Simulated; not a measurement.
Cd IV, 45 electrons, occupied as [Ar] 3d10 4s2 4p5 4d9 5p1 (not the ground configuration).

Method: scalar-relativistic Kohn-Sham, BLYP, spin-polarised, spherical densities, finite nucleus; open shells are filled with parallel spins first (spin-orbit coupling, left out, can overturn this in heavy ions); Fermi nuclear charge, rms radius 4.6087 fm; computed with a radial shooting solver on a logarithmic mesh with Libxc functionals.

Energy parts (eV):
| part | energy |
|---|---|
| total | -152107.526 |
| kinetic | 158283.718 |
| electron-nucleus | -365778.078 |
| Hartree | 59558.861 |
| exchange-correlation | -4172.027 |

Orbitals (lengths in bohr, moments of r in powers of bohr):
orbital  occ.  eigenvalue (eV)     <r^2>
1s up       1        -26576.66  0.001250
1s down     1        -26576.36  0.001250
2s up       1        -3985.425   0.02043
2s down     1        -3985.007   0.02043
2p up       3        -3581.506   0.01610
2p down     3        -3581.044   0.01610
3s up       1        -780.1571    0.1469
3s down     1        -779.7437    0.1468
3p up       3        -647.6564    0.1480
3p down     3        -647.1886    0.1479
3d up       5        -440.1329    0.1332
3d down     5        -439.5832    0.1331
4s up       1        -150.6649    0.8532
4s down     1        -148.4798    0.8549
4p up       3        -111.0608     1.008
4p down     2        -108.9302     1.013
4d up       5         -53.3691     1.560
4d down     4         -51.4718     1.583
5p up       1         -27.2825     7.229
5p down     0         -26.2546     7.402

The highest occupied level is 5p up at -27.283 eV. The spin density at the nucleus is -0.8200 e/bohr^3 (1s -0.9996, 2s -0.2815, 3s 0.5123, 4s -0.0512). Spin moment in Bohr magnetons: 3.

Timing: the calculation behind this took 0.28 s of wall time on one thread (processor not recorded).
